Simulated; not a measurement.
All-electron atom: Os II in [Xe] 4f14 5d6 6s1.

Calculated with a radial shooting solver on a logarithmic mesh with Libxc functionals: scalar-relativistic Kohn-Sham, PBEsol, spin-polarised, spherical densities, finite nucleus; open shells are filled with parallel spins first (spin-orbit coupling, left out, can overturn this in heavy ions); Fermi nuclear charge, rms radius 5.4126 fm.

Energy parts (eV):
| part | energy |
|---|---|
| total | -469275.66 |
| kinetic | 519868.96 |
| electron-nucleus | -1162396.97 |
| Hartree | 182317.04 |
| exchange-correlation | -9064.69 |

Orbitals (lengths in bohr, moments of r in powers of bohr; <r^-3> diverges for s and p1/2; r(90%) holds 90 % of the orbital's charge):
orbital  occ.  eigenvalue (eV)   <1/r>  <r^-3>      <r^2>  r(90%)
1s up       1        -73827.01   90.39       -  0.0004338  0.0324
1s down     1        -73827.00   90.39       -  0.0004338  0.0324
2s up       1        -12865.41   21.16       -   0.006646   0.116
2s down     1        -12865.19   21.16       -   0.006646   0.116
2p up       3        -11208.32   19.05   21890   0.005533   0.110
2p down     3        -11208.14   19.05   21890   0.005533   0.110
3s up       1        -2999.735   7.842       -    0.04303   0.284
3s down     1        -2999.643   7.842       -    0.04302   0.284
3p up       3        -2512.944   7.210    4931    0.04390   0.291
3p down     3        -2512.844   7.210    4931    0.04390   0.291
3d up       5        -1967.934   6.803   625.7    0.03638   0.273
3d down     5        -1967.773   6.803   625.7    0.03638   0.273
4s up       1        -638.8641   3.345       -     0.2106   0.620
4s down     1        -638.6434   3.345       -     0.2106   0.620
4p up       3        -479.1136   3.033    1163     0.2402   0.667
4p down     3        -478.9001   3.032    1162     0.2401   0.667
4d up       5        -280.5532   2.706   127.3     0.2771   0.732
4d down     5        -280.2995   2.707   127.3     0.2768   0.732
5s up       1        -100.1476   1.332       -      1.143    1.45
5s down     1         -98.3776   1.341       -      1.129    1.44
4f up       7         -59.9585   2.237   22.89     0.3848   0.912
5p up       3         -59.7280   1.123   178.3      1.560    1.71
4f down     7         -59.5301   2.244   23.01     0.3797   0.906
5p down     3         -57.4309   1.135   183.0      1.534    1.69
5d up       5         -15.2412  0.7476   9.629      3.606    2.72
6s up       1         -14.0460  0.4662       -      8.322    3.95
5d down     1         -12.2444  0.7495   9.844      3.709    2.78
6s down     0         -11.4432  0.4442       -      9.196    4.19

The highest occupied level is 5d down at -12.244 eV. The spin density at the nucleus is 108.2 e/bohr^3 (1s 0.2, 2s -1.4, 3s 0.1, 4s 1.5, 5s -18.7, 6s 126.5).

Cost: the run behind this took 0.38 s of wall time on one thread (processor not recorded).
